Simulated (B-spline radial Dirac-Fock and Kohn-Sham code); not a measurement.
**Auger decay of the M1 hole in Rn²⁺**

System: the Rn²⁺ ion, configuration 1s2 2s2 2p6 3s2 3p6 3d10 4s2 4p6 4d10 4f14 5s2 5p6 5d10 6s2 6p4, inside a Watson sphere of charge -2 and radius 2.4 Å (a model of the Madelung potential; inside it an electron's potential energy is raised by 12.0 eV).

Calculated with a radial atomic solver, using independent-particle rates on relativistic LDA orbitals of the hole state (multipoles up to L = 3, Coulomb Auger matrix elements, transition energies from Dirac-Fock). Kinetic energies are configuration averages from the vacuum level; the two-hole energies are estimated from single-hole states.

```csv
transition,kinetic energy (eV),width (meV),share (%)
M1-M2N7,45.28,326,1.7
M1-M3N3,92.34,1060,5.5
M1-M2O3,–,345,1.8
M1-M4N1,308.6,511,2.7
M1-M3N5,353.7,566,3.0
M1-M5N1,436.7,708,3.7
M1-M3N6,659.0,3920,20.5
M1-M3N7,666.9,4810,25.2
M1-M5N5,1003.8,354,1.9
M1-M5N7,1317.5,342,1.8
```

A dash stands for an energy that rests on an unreliable hole state.

Coster-Kronig rates are the weakest part of this model and often come out 1.5 to 2.5 times too large. The listed channels hold 68 % of the non-radiative rate. Summed by principal shells, of 19.1 eV in all: MMN 78.2 %, MMO 13.1 %, MNN 6.0 %, MNO 1.3 %, MMP 1.2 %.
